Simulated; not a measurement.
Species: neutral berkelium. Configuration: [Rn] 5f9 7s2.

Calculated with a radial shooting solver on a logarithmic mesh with Libxc functionals: scalar-relativistic Kohn-Sham, LDA (Slater exchange, Perdew-Wang correlation), spin-polarised, spherical densities, finite nucleus; open shells are filled with parallel spins first (spin-orbit coupling, left out, can overturn this in heavy ions); Fermi nuclear charge, rms radius 5.82 fm (estimated from 0.836 A^(1/3) + 0.57 fm).

Energy parts (eV):
part                       energy
total                  -871654.79
kinetic                1047880.56
electron-nucleus      -2228057.58
Hartree                 322253.06
exchange-correlation    -13730.83

Orbitals (lengths in bohr, moments of r in powers of bohr; <r^-3> diverges for s and p1/2; r(90%) holds 90 % of the orbital's charge):
\begin{tabular}{lrrrrrr}
orbital & occ. & eigenvalue (eV) & <r^-3> & <r^2> & r(90%) & <r^4> \\ \hline
1s up & 1 & -131962.4 & - & 0.0002250 & 0.0235 & 1.474e-07 \\
1s down & 1 & -131962.4 & - & 0.0002250 & 0.0235 & 1.474e-07 \\
2s up & 1 & -25189.82 & - & 0.003336 & 0.0828 & 0.00001964 \\
2s down & 1 & -25189.79 & - & 0.003336 & 0.0828 & 0.00001964 \\
2p up & 3 & -20535.97 & 59640 & 0.003070 & 0.0819 & 0.00001888 \\
2p down & 3 & -20535.94 & 59640 & 0.003070 & 0.0819 & 0.00001888 \\
3s up & 1 & -6466.768 & - & 0.02139 & 0.201 & 0.0006908 \\
3s down & 1 & -6466.186 & - & 0.02138 & 0.201 & 0.0006907 \\
3p up & 3 & -5190.624 & 14770 & 0.02342 & 0.213 & 0.0008579 \\
3p down & 3 & -5190.018 & 14770 & 0.02342 & 0.213 & 0.0008578 \\
3d up & 5 & -4168.122 & 1561 & 0.01959 & 0.200 & 0.0006670 \\
3d down & 5 & -4167.630 & 1561 & 0.01959 & 0.200 & 0.0006669 \\
4s up & 1 & -1696.185 & - & 0.09757 & 0.420 & 0.01359 \\
4s down & 1 & -1695.755 & - & 0.09757 & 0.420 & 0.01359 \\
4p up & 3 & -1279.994 & 3996 & 0.1155 & 0.460 & 0.01938 \\
4p down & 3 & -1279.594 & 3996 & 0.1155 & 0.460 & 0.01937 \\
4d up & 5 & -891.2845 & 388.9 & 0.1252 & 0.487 & 0.02395 \\
4d down & 5 & -890.8442 & 388.9 & 0.1251 & 0.487 & 0.02392 \\
4f up & 7 & -490.4950 & 88.89 & 0.1204 & 0.495 & 0.02532 \\
4f down & 7 & -489.8820 & 88.90 & 0.1203 & 0.495 & 0.02525 \\
5s up & 1 & -385.5545 & - & 0.4042 & 0.848 & 0.2283 \\
5s down & 1 & -383.6812 & - & 0.4030 & 0.846 & 0.2270 \\
5p up & 3 & -253.2306 & 1007 & 0.5190 & 0.966 & 0.3836 \\
5p down & 3 & -250.9048 & 1013 & 0.5172 & 0.965 & 0.3811 \\
5d up & 5 & -122.4860 & 81.34 & 0.7087 & 1.15 & 0.7566 \\
5d down & 5 & -119.7936 & 81.87 & 0.7067 & 1.15 & 0.7542 \\
5f up & 7 & -4.7934 & 8.888 & 1.912 & 2.00 & 9.423 \\
5f down & 2 & -2.2664 & 8.540 & 2.194 & 2.15 & 15.58 \\
6s up & 1 & -55.5544 & - & 1.964 & 1.89 & 5.577 \\
6s down & 1 & -53.0929 & - & 1.993 & 1.90 & 5.773 \\
6p up & 3 & -24.7027 & 152.5 & 3.179 & 2.44 & 15.52 \\
6p down & 3 & -22.9171 & 145.7 & 3.289 & 2.49 & 16.80 \\
6d up & 0 & -1.2880 & 3.222 & 15.95 & 5.95 & 587.2 \\
6d down & 0 & -0.8592 & 2.440 & 20.43 & 6.78 & 1002 \\
7s up & 1 & -4.2449 & - & 17.23 & 5.76 & 472.7 \\
7s down & 1 & -3.9904 & - & 18.21 & 5.93 & 529.2 \\
7p up & 0 & -0.9902 & 7.388 & 43.35 & 9.27 & 3240 \\
7p down & 0 & -0.9262 & 6.919 & 45.68 & 9.51 & 3597 \\
\end{tabular}

The highest occupied level is 5f down at -2.266 eV. Summed over all electrons, <r^2> = 91.79 bohr^2, which gives a Langevin (diamagnetic) susceptibility term of -72.7 x 10^-6 cm^3/mol. The electron density at the nucleus is 1.05e+07 e/bohr^3 (large components only). Spin moment in Bohr magnetons: 5. The spin density at the nucleus is 0.36 e/bohr^3 (1s 0.05, 2s -3.35, 3s -14.52, 4s 10.50, 5s -56.08, 6s 47.41, 7s 16.34). The density falls to 0.001 e/bohr^3 at r = 5.09 bohr.

Run time: the calculation behind this needed 0.32 s on one thread (processor not recorded).
